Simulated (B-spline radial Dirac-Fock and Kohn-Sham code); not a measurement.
# Fr⁺: non-radiative channels of the 4s vacancy

System: the Fr⁺ ion, configuration [Xe] 4f14 5d10 6s2 6p6, inside a Watson sphere of charge -1 and radius 1.8 Å (a model of the Madelung potential; inside it an electron's potential energy is raised by 8.0 eV).

The computed values come from an atomic code on a B-spline grid: one-electron (LDA, Dirac) transition rates at Dirac-Fock energies. Kinetic energies are configuration averages from the vacuum level; the two-hole energies are estimated from single-hole states.

| transition | kinetic energy (eV) | width (meV) | share (%) |
| --- | --- | --- | --- |
| N1-N3N7 | 25.75 | 358 | 2.6 |
| N1-N3O1 | 50.54 | 862 | 6.2 |
| N1-N2O4 | 62.91 | 1200 | 8.7 |
| N1-N2O5 | 68.08 | 1880 | 13.6 |
| N1-N3O2 | 107.3 | 1000 | 7.3 |
| N1-N3O3 | 144.9 | 990 | 7.1 |
| N1-N3O4 | 230.7 | 855 | 6.2 |
| N1-N3O5 | 236.2 | 1070 | 7.7 |
| N1-N4O1 | 288.4 | 313 | 2.3 |
| N1-N5O1 | 319.7 | 439 | 3.2 |
| N1-N6N7 | 607.0 | 313 | 2.3 |
| N1-N7N7 | 615.4 | 268 | 1.9 |
| N1-N6O1 | 633.2 | 364 | 2.6 |
| N1-N7O1 | 640.5 | 473 | 3.4 |
| N1-N6O3 | 727.3 | 207 | 1.5 |
| N1-N7O3 | 734.7 | 220 | 1.6 |

Coster-Kronig rates are the weakest part of this model and often come out 1.5 to 2.5 times too large. The listed channels hold 78 % of the non-radiative rate. Summed by principal shells, of 13.9 eV in all: NNO 77.6 %, NNN 11.6 %, NNP 8.4 %, NOO 2.0 %, NOP 0.4 %.
